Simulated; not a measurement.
One geometry of Cu(NCMe)(vinyl) (C4H6CuN), several levels of theory.

```yaml
crystal:
  periodic: [false, false, false]
  atoms:
    - {symbol: C, position_ang: [-0.034772, -0.258092, 2.105372]}
    - {symbol: C, position_ang: [-0.007755, -0.256316, 3.551466]}
    - {symbol: C, position_ang: [-0.127577, -0.269245, -2.771324]}
    - {symbol: C, position_ang: [0.156194, 0.780305, -3.569086]}
    - {symbol: Cu, position_ang: [-0.091292, -0.262466, -0.892478]}
    - {symbol: N, position_ang: [-0.056929, -0.260472, 0.941362]}
    - {symbol: H, position_ang: [-0.259218, -1.256453, 3.936405]}
    - {symbol: H, position_ang: [-0.737595, 0.467846, 3.944915]}
    - {symbol: H, position_ang: [0.994667, 0.019827, 3.913080]}
    - {symbol: H, position_ang: [-0.400395, -1.191240, -3.318133]}
    - {symbol: H, position_ang: [0.443802, 1.764382, -3.172374]}
    - {symbol: H, position_ang: [0.120870, 0.721923, -4.669205]}
basis:
  gaussian: {orbitals: STO-3G}
hamiltonian: {xc: hf}
scf: {omitted_lower_state_checks: [starts]}
output: {orbitals: {seedname: orbitals}}
```

The file start.molden holds the orbitals of an earlier run on this structure, at another level or in another basis.

```sh
$ dft run in.yaml --threads 4 --pin off --events-out ev --progress --plain --max-ram 4787MiB
```

It prints (some lines left out):

```
Functional definition: HF
586 factors; integrals over basis functions are off by at most 1.3e-3 eV
mean field evaluation 1: about -49067.1717 eV, gradient 3.1e2 eV
mean field evaluation 2: about -49069.4800 eV, gradient 3.1e2 eV
mean field evaluation 4: about -49294.9683 eV, gradient 1.7e2 eV
mean field evaluation 8: about -49505.1112 eV, gradient 2.4e2 eV
mean field evaluation 16: about -49714.1091 eV, gradient 6.0e0 eV
mean field evaluation 32: about -49715.6405 eV, gradient 9.9e-3 eV
mean field -49715.64055026 eV, -1827.0160917505 hartree, gradient 4.1e-6 eV, S^2 0.000000; 0 other end points of the search recorded, 0 dependent functions left out
reference -49715.64055026 eV, -1827.0160917505 hartree; 33, 33 occupied and 16, 16 virtual orbitals, 586 factors
Total energy: -49715.64055026 eV, -1827.0160917505 hartree
Checks for a lower state left out: starts
```

It took 0.65 s on 4 threads of Arm Neoverse V1 on a shared host.

The first input with `gaussian: {orbitals: def2-TZVP, initial_orbitals: start.molden}`, `hamiltonian: {xc: pbe0, dispersion: d4}` (abridged; 5.5 s):

```
Functional definition: PBE0
mean field -50364.31734185 eV, -1850.8545241525 hartree, gradient 1.2e-5 eV, S^2 0.000000
Total energy: -50364.50656089 eV, -1850.8614778242 hartree
Checks for a lower state left out: starts
```

First input, but with `gaussian: {orbitals: def2-TZVP, initial_orbitals: start.molden}`, `hamiltonian: {xc: {name: wB97X-V}}` (abridged; 12 s):

```
Functional definition: wB97X-V
mean field -50371.83310118 eV, -1851.1307232136 hartree, gradient 1.5e-5 eV, S^2 0.000000
Total energy: -50371.83309838 eV, -1851.1307231106 hartree
Checks for a lower state left out: starts
```

As the first input, with `gaussian: {orbitals: def2-SVP, initial_orbitals: start.molden}`, `correlation: {method: ccsd_t, frozen_orbitals: {C: 1, Cu: 9, H: 0, "N": 1}}` and without the key `hamiltonian` (abridged; 23 s):

```
Functional definition: HF
mean field -50284.17667675 eV, -1847.9094090313 hartree, gradient 2.0e-6 eV, S^2 0.000000
14 core orbitals not correlated: weight in the atoms' cores, before any rotation towards them, 1.000 or more for the frozen orbitals, at most 0.000 for the correlated occupied ones
second order -28.24237951 eV of doubles, -0.00000000 eV of singles
cycle   1  -26.57529352 eV  change     1.7e0 eV  update   2.3e-1
cycle   2  -27.72418589 eV  change    -1.1e0 eV  update   1.6e-1
cycle   3  -28.08377581 eV  change   -3.6e-1 eV  update   5.6e-2
cycle   4  -28.16596551 eV  change   -8.2e-2 eV  update   2.4e-2
cycle   5  -28.14984504 eV  change    1.6e-2 eV  update   1.2e-2
cycle   6  -28.14674684 eV  change    3.1e-3 eV  update   5.0e-3
cycle   7  -28.14758130 eV  change   -8.3e-4 eV  update   2.3e-3
cycle   8  -28.14647201 eV  change    1.1e-3 eV  update   9.1e-4
cycle   9  -28.14574681 eV  change    7.3e-4 eV  update   4.2e-4
cycle  10  -28.14569233 eV  change    5.4e-5 eV  update   2.0e-4
cycle  11  -28.14583723 eV  change   -1.4e-4 eV  update   8.9e-5
cycle  12  -28.14573161 eV  change    1.1e-4 eV  update   6.0e-5
cycle  13  -28.14572489 eV  change    6.7e-6 eV  update   2.4e-5
perturbative correction -1.26338157 eV, -0.0464284164 hartree
Total energy: -50313.58578320 eV, -1848.9901737594 hartree
Checks for a lower state left out: starts
```

First input, but with `gaussian: {orbitals: def2-TZVP, initial_orbitals: start.molden}`, `hamiltonian: {xc: {name: BLYP}, dispersion: d4}` (abridged; 3.3 s):

```
Functional definition: BLYP
mean field -50378.93736245 eV, -1851.3917999999 hartree, gradient 2.2e-5 eV, S^2 0.000000
Total energy: -50379.43196542 eV, -1851.4099763238 hartree
Checks for a lower state left out: starts
```

As the first input, with `gaussian: {orbitals: def2-SVP, initial_orbitals: start.molden}`, `hamiltonian: {xc: pbe, dispersion: d4}` (abridged; 1.7 s):

```
Functional definition: PBE
mean field -50351.06902029 eV, -1850.3676573153 hartree, gradient 9.5e-6 eV, S^2 0.000000
Total energy: -50351.29304089 eV, -1850.3758899205 hartree
Checks for a lower state left out: starts
```

As the first input, with `gaussian: {orbitals: def2-TZVP, initial_orbitals: start.molden}`, `hamiltonian: {xc: r2scan, dispersion: d4}` (abridged; 7 s):

```
Functional definition: r2SCAN
mean field -50374.49095140 eV, -1851.2283974076 hartree, gradient 1.9e-5 eV, S^2 0.000000
Total energy: -50374.54761397 eV, -1851.2304797185 hartree
Checks for a lower state left out: starts
```

Geometry: r2SCAN-D4/def2-SVP.

Correlated methods freeze 14 core orbitals.
